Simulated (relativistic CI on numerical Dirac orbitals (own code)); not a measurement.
Electric-dipole transitions in Ts¹¹⁰⁺

Computed by Dirac-Coulomb-Breit CI, separate exchange-only KLI orbitals for each configuration, model QED (radiative potential, 1s self-energy scaled to tabulated hydrogen-like ionisation energies up to Z = 110 and extrapolated), unscaled Slater integrals (own radial code, finite nucleus).

CI space (outside the closed core 1s2): 2s2 2p3, 2s 2p4, 2p5, 2s2 2p2 3s, 2s2 2p2 3p, 2s2 2p2 3d, 2p4 3s, 2s 2p3 3s, 2p4 3p, 2s2 2p2 4s, 2s2 2p 3s2, 2s2 2p2 4p, 2p4 3d, 2s 2p3 3p, 2s2 2p2 4d, 2s2 2p2 4f. Levels of other configurations are missing.

```csv
λ vac (nm),Lower,Upper,A (s⁻¹),gf,Branching (%)
0.03156,2s2 2p3 2P°_3/2 [1],2s2 2p2 3d 2D_3/2 [54],1.17e+16,7.02e-01,81.8
0.03156,2s2 2p3 2P°_3/2 [1],2s2 2p2 3d 2D_5/2 [53],1.52e+16,1.36e+00,94.9
0.03507,2s2 2p3 2P°_3/2 [1],2s 2p3 3p 2D_5/2 [36],5.12e+15,5.67e-01,99.3
0.03653,2s2 2p3 2D°_5/2 [3],2s2 2p2 4d 2F_7/2 [100],5.36e+15,8.58e-01,n/a
0.04827,2s2 2p3 4S°_3/2 [2],2s2 2p2 3d 4P_5/2 [67],1.41e+16,2.95e+00,88.2
0.04828,2s2 2p3 2D°_5/2 [3],2s2 2p2 3d 2F_7/2 [68],1.60e+16,4.47e+00,100.0
0.04831,2s2 2p3 4S°_3/2 [2],2s2 2p2 3d 2P_3/2 [65],6.46e+15,9.04e-01,90.3
0.04832,2s2 2p3 2D°_5/2 [3],2s2 2p2 3d 2F_5/2 [66],5.86e+15,1.23e+00,80.6
0.04846,2s2 2p3 2P°_1/2 [4],2s2 2p2 3d 2P_1/2 [70],1.00e+16,7.04e-01,91.1
0.04846,2s2 2p3 2P°_3/2 [1],2s2 2p2 3d 2D_5/2 [12],9.94e+15,2.10e+00,99.9
0.04847,2s2 2p3 2P°_1/2 [4],2s2 2p2 3d 2D_3/2 [69],9.93e+15,1.40e+00,90.9
0.08118,2s2 2p3 4S°_3/2 [2],2s 2p4 2P_1/2 [17],2.87e+15,5.67e-01,71.9
0.08124,2s2 2p3 2D°_5/2 [3],2s 2p4 2D_3/2 [16],2.69e+15,1.07e+00,68.0
0.08167,2s2 2p3 2P°_3/2 [1],2s 2p4 2P_3/2 [7],3.34e+15,1.34e+00,100.0
0.08193,2s2 2p2 3p 2P°_3/2 [10],2s 2p3 3p 2D_5/2 [60],2.18e+15,1.32e+00,70.2
0.08199,2s 2p4 2P_3/2 [7],2p5 2P°_3/2 [18],3.32e+15,1.34e+00,66.5
0.08215,2s2 2p3 2D°_5/2 [3],2s 2p4 2D_5/2 [15],1.55e+15,9.41e-01,92.8
0.08227,2s2 2p3 4S°_3/2 [2],2s 2p4 4P_3/2 [14],1.58e+15,6.42e-01,93.4
0.13475,2s2 2p2 3p 2P°_3/2 [10],2s2 2p2 4d 2D_5/2 [23],1.04e+15,1.69e+00,23.5
0.13622,2s2 2p2 3d 2F_5/2 [49],2s2 2p2 4f 4G°_7/2 [104],1.58e+15,3.51e+00,n/a
0.13629,2s2 2p2 3d 2G_7/2 [51],2s2 2p2 4f 2H°_9/2 [107],2.13e+15,5.92e+00,n/a
0.13659,2s2 2p2 3d 2D_3/2 [11],2s2 2p2 4f 2F°_5/2 [24],2.13e+15,3.58e+00,91.6
0.14628,2s2 2p2 3d 2G_9/2 [64],2s2 2p2 4f 2H°_11/2 [115],2.10e+15,8.07e+00,n/a
0.14629,2s2 2p2 3d 4D_7/2 [63],2s2 2p2 4f 4G°_9/2 [112],1.67e+15,5.35e+00,n/a
0.14697,2s2 2p2 3d 2D_5/2 [12],2s2 2p2 4f 2F°_7/2 [25],2.09e+15,5.41e+00,94.8
0.14704,2s2 2p2 3d 2F_7/2 [68],2s2 2p2 4f 2G°_9/2 [114],1.44e+15,4.66e+00,n/a
0.28060,2s2 2p2 3s 4P_1/2 [8],2s2 2p2 3p 2P°_3/2 [10],2.66e+14,1.26e+00,91.4
0.28157,2s 2p3 3s 4P°_5/2 [34],2s 2p3 3p 4D_7/2 [56],2.62e+14,2.49e+00,92.1
0.28175,2s2 2p2 3s 2D_5/2 [27],2s2 2p2 3p 2F°_7/2 [43],2.62e+14,2.49e+00,86.6
0.68897,2s2 2p2 4s 4P_1/2 [19],2s2 2p2 4p 2P°_3/2 [21],6.22e+13,1.77e+00,24.6
```

Terms are leading LS components. Brackets give the number of a level in order of energy, since labels repeat. The list gives strong lines, with weight on those to low levels, without lines whose two gauges differ by over a factor of 2.5, among the lowest 128 of 289 levels, so that lines to higher ones, which can be the strongest, are missing. Levels whose partners in the same complex of configurations lie outside the list can be far off, and so can their lines. Rates are taken at the computed energies, electric ones in the length gauge.

At this charge energies of transitions that change n are usually good to better than 1 %, and those within a shell (Δn = 0) to a few per cent.

LS names give the leading component of a level, which can be under half, so a name can repeat, a term be missing and a line seem to break the LS rules.

Timing: the calculation behind this took 0.49 s on one thread (processor not recorded).
